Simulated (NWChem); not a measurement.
System: GaNH3Cl3; SMILES of its parts N.[Cl][Ga]([Cl])[Cl]

Here is an NWChem input.

```
start job
memory heap 200 mb stack 900 mb global 1100 mb
geometry units angstroms noautosym nocenter noautoz
  Ga     0.000000     0.000000    -0.041673
  Cl     0.168644    -2.122153     0.345484
  Cl    -1.922161     0.915026     0.345484
  Cl     1.753517     1.207127     0.345484
  N      0.000000     0.000000    -2.111742
  H      0.790112     0.543992    -2.463691
  H     -0.866167     0.412261    -2.463691
  H      0.076055    -0.956254    -2.463691
end
basis spherical
  * library def2-svp
end
dft
  xc b3lyp
  iterations 150
  vectors input atomic output neutral.movecs
end
task dft energy
charge 1
dft
  odft
  mult 2
  vectors input atomic output cation.movecs
end
task dft energy
```

Parts of the log:

```
             Northwest Computational Chemistry Package (NWChem) 7.3.0
             --------------------------------------------------------

                             Geometry "geometry" -> ""
                             -------------------------

 Output coordinates in angstroms (scale by  1.889725989 to convert to a.u.)

  No.       Tag          Charge          X              Y              Z
 ---- ---------------- ---------- -------------- -------------- --------------
    1 Ga                  31.0000     0.00000000     0.00000000    -0.04167300
    2 Cl                  17.0000     0.16864400    -2.12215300     0.34548400
    3 Cl                  17.0000    -1.92216100     0.91502600     0.34548400
    4 Cl                  17.0000     1.75351700     1.20712700     0.34548400
    5 N                    7.0000     0.00000000     0.00000000    -2.11174200
    6 H                    1.0000     0.79011200     0.54399200    -2.46369100
    7 H                    1.0000    -0.86616700     0.41226100    -2.46369100
    8 H                    1.0000     0.07605500    -0.95625400    -2.46369100

 Effective nuclear repulsion energy (a.u.)     678.0146077226

                                 NWChem DFT Module
                                 -----------------

 Summary of "ao basis" -> "ao basis" (spherical)
 ------------------------------------------------------------------------------
       Tag                 Description            Shells   Functions and Types
 ---------------- ------------------------------  ------  ---------------------
 Ga                         def2-svp                12       32   5s4p3d
 Cl                         def2-svp                 8       18   4s3p1d
 N                          def2-svp                 6       14   3s2p1d
 H                          def2-svp                 3        5   2s1p

            General Information
            -------------------
          SCF calculation type: DFT
          Wavefunction type:  closed shell.
          No. of atoms     :     8
          No. of electrons :    92
           Alpha electrons :    46
            Beta electrons :    46
          Charge           :     0
          Spin multiplicity:     1
          Use of symmetry is: off; symmetry adaption is: off
          Maximum number of iterations: 150
          AO basis - number of functions:   115
                     number of shells:    51
          Convergence on energy requested:  1.00D-06
          Convergence on density requested:  1.00D-05
          Convergence on gradient requested:  5.00D-04

              XC Information
              --------------
                         B3LYP Method XC Potential
                     Hartree-Fock (Exact) Exchange  0.200
                        Slater Exchange Functional  0.800 local
                    Becke 1988 Exchange Functional  0.720 non-local
              Lee-Yang-Parr Correlation Functional  0.810
                  VWN I RPA Correlation Functional  0.190 local

             Grid Information
             ----------------
          Grid used for XC integration:  medium
          Radial quadrature: Mura-Knowles
          Angular quadrature: Lebedev.
          Tag              B.-S. Rad. Rad. Pts. Rad. Cut. Ang. Pts.
          ---              ---------- --------- --------- ---------
          Ga                  1.30      112           8.0       590
          Cl                  1.00       88          11.0       590
          N                   0.65       49           8.0       434
          H                   0.35       45          10.0       434
          Grid pruning is: on
          Number of quadrature shells:   560
          Spatial weights used:  Erf1

      Superposition of Atomic Density Guess
      -------------------------------------

 Sum of atomic energies:       -3356.68843727

      Non-variational initial energy
      ------------------------------

 Total energy =   -3357.905753
 1-e energy   =   -6018.192141
 2-e energy   =    1982.271781
 HOMO         =      -0.415019
 LUMO         =       0.014110

   convergence    iter        energy       DeltaE   RMS-Dens  Diis-err
 ---------------- ----- ----------------- --------- --------- ---------
 d= 0,ls=0.0,diis     1  -3361.5159482816 -4.04D+03  1.26D-02  6.45D-01
 d= 0,ls=0.0,diis     2  -3361.5261250210 -1.02D-02  7.48D-03  4.36D-01
 d= 0,ls=0.0,diis     3  -3361.5832967570 -5.72D-02  1.79D-03  8.34D-02
 d= 0,ls=0.0,diis     4  -3361.5917973829 -8.50D-03  2.91D-04  6.98D-03
 d= 0,ls=0.0,diis     5  -3361.5922291183 -4.32D-04  4.12D-05  5.46D-05
  Resetting Diis
 d= 0,ls=0.0,diis     6  -3361.5922331952 -4.08D-06  1.39D-05  6.03D-06
 d= 0,ls=0.0,diis     7  -3361.5922337018 -5.07D-07  1.03D-05  9.19D-07
 d= 0,ls=0.0,diis     8  -3361.5922336112  9.06D-08  5.92D-06  1.87D-06

         Total DFT energy =    -3361.592233611249
      One electron energy =    -6019.931441110113
           Coulomb energy =     2148.402707680453
    Exchange-Corr. energy =     -168.078107904214
 Nuclear repulsion energy =      678.014607722626

 Numeric. integr. density =       92.000003107364

                       DFT Final Molecular Orbital Analysis
                       ------------------------------------

 Vector   44  Occ=2.000000D+00  E=-3.030795D-01
              MO Center=  5.0D-01, -1.6D-01,  3.0D-01, r^2= 5.3D+00
   Bfn.  Coefficient  Atom+Function         Bfn.  Coefficient  Atom+Function
  ----- ------------  ---------------      ----- ------------  ---------------
    81     -0.364903  4 Cl pz                45      0.336660  2 Cl pz
    78     -0.267251  4 Cl pz                42      0.246566  2 Cl pz
    62      0.217719  3 Cl py                80      0.201666  4 Cl py
    44      0.192215  2 Cl py                59      0.168355  3 Cl py
    75     -0.156090  4 Cl pz                77      0.152365  4 Cl py

[...]
```

Level: B3LYP/def2-SVP, vertical spin-unrestricted ions. Geometry: optimised at PBE0/def2-SVP.
